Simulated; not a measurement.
Species: Ar3+. Configuration: [Ne] 3s2 3p3.

Calculated with a radial shooting solver on a logarithmic mesh with Libxc functionals: non-relativistic Kohn-Sham, exchange-only PBE, spin-polarised, spherical densities, point nucleus; open shells are filled with parallel spins first.

Energy parts (hartree):
total: -523.69467
kinetic: 523.69467
electron-nucleus: -1222.50127
Hartree: 203.95749
exchange: -28.84557

Orbitals (lengths in bohr, moments of r in powers of bohr; r(90%) holds 90 % of the orbital's charge):
orbital,occ.,eigenvalue (hartree),r(90%)
1s up,1,-115.9734,0.154
1s down,1,-115.9450,0.154
2s up,1,-12.54432,0.649
2s down,1,-12.51600,0.648
2p up,3,-10.17406,0.624
2p down,3,-10.13492,0.623
3s up,1,-2.42976,1.92
3s down,1,-2.22763,1.95
3p up,3,-1.86429,2.11
3p down,0,-1.67196,2.18

The highest occupied level is 3p up at -50.730 eV. Spin moment in Bohr magnetons: 3. Summed over all electrons, <r^2> = 12.12 bohr^2, which gives a Langevin (diamagnetic) susceptibility term of -9.6 x 10^-6 cm^3/mol. The spin density at the nucleus is -0.3194 e/bohr^3 (1s -0.5475, 2s 0.1405, 3s 0.0876), a Fermi contact field of -16.7 T. The electron density at the nucleus is 3854 e/bohr^3.

Time and hardware: the run behind this took 0.12 s on one thread (processor not recorded).
